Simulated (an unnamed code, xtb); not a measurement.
One start relaxed at several levels (xtb for GFN2-xTB, else the unnamed code in def2-TZVP; the unnamed code runs unrestricted): [Be(Me)2]+ (intended: bonds 2 Be–C, 6 C–H), bond C6-H9 stretched by 1.4 A.

```xyz
9

Be    -0.0505    -0.1263    -0.0753
C     -0.6221     0.1893    -1.6731
H      0.1278     0.6221    -2.3361
H     -1.4599     0.8863    -1.7158
H     -0.9761    -0.6965    -2.2016
C      0.5211    -0.4420     1.5224
H      1.3586    -1.1392     1.5652
H     -0.2290    -0.8744     2.1855
H      1.3303     1.5808     2.7291
```
Charge +1, spin multiplicity 2.

Bonds are judged by distance (1.2 times the sum of covalent radii, 1.32 for bridging hydrogen, 1.5 where pieces are held stiffly; atoms across a flat four-ring of two O, N, S or halogen bridges, and doubly bridged s-block atoms, are not joined).

The multiplicity alone is fixed; the levels may sit in different spatial states.

| level | first stationary point | lowering from it (kcal/mol) | final structure | point group | Be–C bonds (Å) | C–H bonds (Å) | lowest mode (cm⁻¹) | rough cost (core-s, shared machine) |
|---|---|---|---|---|---|---|---|---|
| GFN2-xTB | very flat minimum (lowest mode 18 cm⁻¹; its symmetry is not resolved) | 0.0 | same bonds | D3 | 1.728 to 1.729 | 1.092 | 18 | - |
| r2SCAN | minimum | 0.0 | same bonds | D3d | 1.768 | 1.092 | 23 | 200 |

GFN2-xTB: Another start of this set ends 25.5 kcal/mol lower at this level (bonds 1 Be–C, 1 Be–H, 1 C–C, 5 C–H; Cs).
GFN2-xTB: This xTB method has no spin polarisation; the multiplicity only sets the occupations.
r2SCAN: At the end point <S²> = 0.76.
